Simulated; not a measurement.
Species: Zr+. Configuration: [Ar] 3d10 4s2 4p5.5 4d2 5s1 6s0.5 (fractional occupations, a model configuration). All-electron calculation, Dirac Kohn-Sham, exchange-only PBE, spin-unpolarised, spherical densities, point nucleus; open shells fill j = l - 1/2 first. Program: a radial shooting solver on a logarithmic mesh with Libxc functionals.

Normalised radial functions P(r) = r R(r) (large component), r in bohr:

r,5p1/2
0.004389,0.0024
0.006981,0.0050
0.01119,0.0107
0.01794,0.0224
0.02877,0.0437
0.04612,0.0749
0.07335,0.0999
0.1176,0.0756
0.1885,-0.0378
0.3022,-0.1535
0.4807,-0.0634
0.7706,0.2013
1.235,0.2128
1.981,-0.2008
3.15,-0.5459
5.05,-0.4242
8.096,-0.1128
12.98,-0.0072
20.64,-0.0001

5p1/2 (empty): eigenvalue -7.416 eV, 3 radial nodes at r = 0.166, 0.542, 1.63 bohr, <r> = 4.06 bohr, 90 % of the charge inside 5.98 bohr.

The calculation behind this took 0.16 s on one thread (processor not recorded).
